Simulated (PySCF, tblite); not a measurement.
Isomers of C7H10FP, one GFN2-xTB conformer each. Single-point energies are computed at PBE0/pcSseg-1 (PySCF, gas phase, no added dispersion term), electronic only.

```csv
SMILES,GFN2-xTB relative energy (kJ/mol)
C/C(F)=P/C1=CCCC1,0.0
C=C(C)P1CCC=C1F,12.8
```

Conformers: `[CH3:1]/[C:2]([F:3])=[P:4]/[C:5]1=[CH:6][CH2:7][CH2:8][CH2:9]1` with C2–P4–C5–C6 -166°, C5–C6–C7–C8 12°, C6–C7–C8–C9 -19°, C7–C8–C9–C5 18°, P4–C5–C9–C8 167°; `[CH2:1]=[C:2]([CH3:3])[P:4]1[CH2:5][CH2:6][CH:7]=[C:8]1[F:9]` with C1–C2–P4–C5 -57°, C2–P4–C5–C6 -75°, P4–C5–C6–C7 -26°, C5–C6–C7–C8 18°, C2–P4–C8–C7 88°.

Question: What does PBE0/pcSseg-1 give for the same structures?

Answer: 
```
           SMILES  PBE0/pcSseg-1 E (Eh)  PBE0/pcSseg-1 (kJ/mol)  GFN2-xTB (kJ/mol)  point group
C/C(F)=P/C1=CCCC1            -713.30456                     0.0                0.0           C1
  C=C(C)P1CCC=C1F            -713.29982                    12.4               12.8           C1
```

Both levels put the same isomer lowest. 

Question: Which frontier levels, dipoles and rotational constants go with these structures?

Answer: 
| SMILES | HOMO (eV, PBE0/pcSseg-1) | LUMO (eV) | dipole (D) | A, B, C (MHz) |
| --- | --- | --- | --- | --- |
| C/C(F)=P/C1=CCCC1 | -6.27 | -1.36 | 0.27 | 3314, 801.8, 663.2 |
| C=C(C)P1CCC=C1F | -6.56 | -0.04 | 2.41 | 1772, 1369, 1005 |

Question: What happens when harmonic zero-point energies from GFN2-xTB frequencies are added?

Answer: 
| SMILES | ZPE (kJ/mol) | electronic (kJ/mol) | with ZPE (kJ/mol) |
| --- | --- | --- | --- |
| C/C(F)=P/C1=CCCC1 | 396.8 | 0.0 | 0.0 |
| C=C(C)P1CCC=C1F | 391.2 | 12.4 | 6.9 |

The zero-point energies span 5.6 kJ/mol. The order is unchanged.

Wall-clock times with 19 atoms in the input, where recorded: PBE0/pcSseg-1 NMR shielding in PySCF (2 runs), 43 s to 1.8 min each. They ran on one thread of Arm Neoverse V2 (where recorded). The times give a sense of scale. Some hosts were shared with other jobs, which can slow a run.
